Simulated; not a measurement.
Species: U2.75+. Configuration: [Hg] 5f(up 2, down 2) 6p(up 2.75, down 2.5) (fractional occupations, a model configuration). All-electron calculation, scalar-relativistic Kohn-Sham, r2SCAN, spin-polarised, spherical densities, finite nucleus; meta-GGA in the generalised Kohn-Sham scheme; Fermi nuclear charge, rms radius 5.8571 fm. Program: a radial shooting solver on a logarithmic mesh with Libxc functionals.

Radial electron density D(r) = 4 pi r^2 rho(r):

```
   r/bohr * D(r) (the largest magnitude, 180, reaches the edge; | marks zero)
0.0009804 |      *
 0.001141 |       *
 0.001318 |         *
 0.001535 |           *
 0.001772 |             *
 0.002047 |               *
 0.002383 |                  *
 0.002752 |                     *
 0.003178 |                        *
   0.0037 |                           *
 0.004273 |                               *
 0.004934 |                                  *
 0.005744 |                                    *
 0.006634 |                                      *
 0.007723 |                                       *
 0.008919 |                                        *
   0.0103 |                                       *
  0.01199 |                                      *
  0.01385 |                                    *
  0.01599 |                                   *
  0.01862 |                                   *
   0.0215 |                                     *
  0.02483 |                                        *
  0.02891 |                                             *
  0.03339 |                                                  *
  0.03887 |                                                      *
  0.04489 |                                                      *
  0.05184 |                                                   *
  0.06035 |                                              *
   0.0697 |                                           *
   0.0805 |                                           *
  0.09371 |                                               *
   0.1082 |                                                   *
    0.126 |                                                    *
   0.1455 |                                              *
    0.168 |                                      *
   0.1956 |                                *
   0.2259 |                                *
   0.2609 |                                    *
   0.3038 |                                     *
   0.3508 |                                 *
   0.4051 |                        *
   0.4716 |                *
   0.5447 |            *
   0.6341 |           *
   0.7323 |          *
   0.8458 |        *
   0.9846 |      *
    1.137 |    *
    1.313 |   *
    1.529 |  *
    1.766 | *
    2.039 | *
    2.374 |*
    2.741 *
    3.191 *
    3.686 *
    4.257 *
    4.955 *
    5.723 *
```

D(r) has 4 maxima, at r = 0.00857, 0.0424, 0.118, 0.292 bohr, and minima at 0.0173, 0.0749, 0.209 bohr, inside which lie 1.85, 10.86, 30.08 electrons.

Run time: the run behind this needed 0.42 s of wall time on one thread (processor not recorded).
